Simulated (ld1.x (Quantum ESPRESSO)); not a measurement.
## Logarithmic derivatives: Pu (Z = 94), PAW

```json
{"Element": "plutonium", "Generator": "ld1.x (Quantum ESPRESSO) 7.5", "Type": "PAW", "Functional": "LDA (PZ)", "Relativity": "scalar-relativistic", "Frozen core": "[Xe] 4f14 5d10", "Valence charge": "16", "Reference configuration": "5f6 6s2 6p6 6d0 7s2 7p0", "Partial waves": "6s (bound): rcut 1.80, rcutus 2.35 bohr; 7s (bound): rcut 1.80, rcutus 2.35 bohr; 6p (bound): rcut 2.65, rcutus 3.30 bohr; 7p (bound, empty): rcut 2.65, rcutus 3.30 bohr; 6d (bound, empty): rcut 3.30, rcutus 4.55 bohr; 6d channel at 3.65 Ry: rcut 3.30, rcutus 4.55 bohr; 5f (bound): rcut 1.35, rcutus 1.85 bohr; 5f channel at 1.35 Ry: rcut 1.35, rcutus 1.85 bohr", "Local potential": "all-electron potential smoothed inside 3.30 bohr (lloc = -2)", "Core correction": "a·sin(br)/r model core, default radius (core density twice the valence density)", "Augmentation charge": "BESSEL, radius 1.15 bohr"}
```

The phase is arctan(r·u′/u) with u = r·R(r), unwrapped; energies in Ry, scanned from -6 to 5 Ry. A pole is an energy at which the radial function vanishes at the test radius. The pseudo phase is shifted by a multiple of π to meet the all-electron one at the reference energy, and phase errors are pseudo minus all-electron; the curves can meet again beyond the range given. Levels narrower than the energy grid can be missing from the lists of poles.

| channel | radius (bohr) | reference energy (Ry) | poles, all-electron | poles, pseudo | unbroken range about the reference energy with phases within 0.05 rad | phase error 1 Ry above the reference energy (rad) |
| --- | --- | --- | --- | --- | --- | --- |
| s | 4.96 | -0.30 | -0.01, 2.27 | -0.01, 2.27 | -3.6 to 3.7 | +0.000 |
| p | 4.96 | -0.08 | 0.62, 3.18 | 0.62, 3.04 | below 1.5 | -0.002 |
| d | 4.96 | -0.11 | 0.03, 1.73, 4.59 | 0.04, 2.12, 4.74 | below 0.2 | +1.432 |
| f | 4.96 | -0.16 | -0.14, 1.31, 3.50 | -0.14, 1.31, 3.54 | below 2.3 | +0.000 |

Phases in the s channel:

```
E (Ry)  all-electron  pseudo
 -6.00         1.486   1.486
 -5.74         1.484   1.484
 -5.48         1.482   1.482
 -5.22         1.480   1.480
 -4.96         1.477   1.477
 -4.70         1.474   1.474
 -4.44         1.471   1.471
 -4.18         1.468   1.468
 -3.92         1.464   1.464
 -3.66         1.460   1.460
 -3.40         1.456   1.456
 -3.14         1.450   1.450
 -2.88         1.444   1.444
 -2.62         1.437   1.437
 -2.36         1.428   1.428
 -2.10         1.418   1.418
 -1.84         1.405   1.405
 -1.58         1.387   1.387
 -1.32         1.362   1.362
 -1.06         1.321   1.321
 -0.80         1.241   1.241
 -0.54         0.956   0.956
 -0.28        -1.076  -1.076
 -0.02        -1.561  -1.561
  0.24        -1.696  -1.696
  0.50        -1.822  -1.822
  0.76        -2.095  -2.094
  1.02        -3.395  -3.392
  1.28        -4.346  -4.346
  1.54        -4.547  -4.546
  1.80        -4.631  -4.631
  2.06        -4.681  -4.681
  2.32        -4.718  -4.719
  2.58        -4.752  -4.752
  2.84        -4.787  -4.788
  3.10        -4.833  -4.835
  3.36        -4.910  -4.915
  3.62        -5.104  -5.125
  3.88        -6.230  -6.410
  4.14        -7.460  -7.495
  4.40        -7.665  -7.678
  4.66        -7.741  -7.749
  4.92        -7.783  -7.789
```

The calculation behind this took 2.5 s on one thread (processor not recorded).
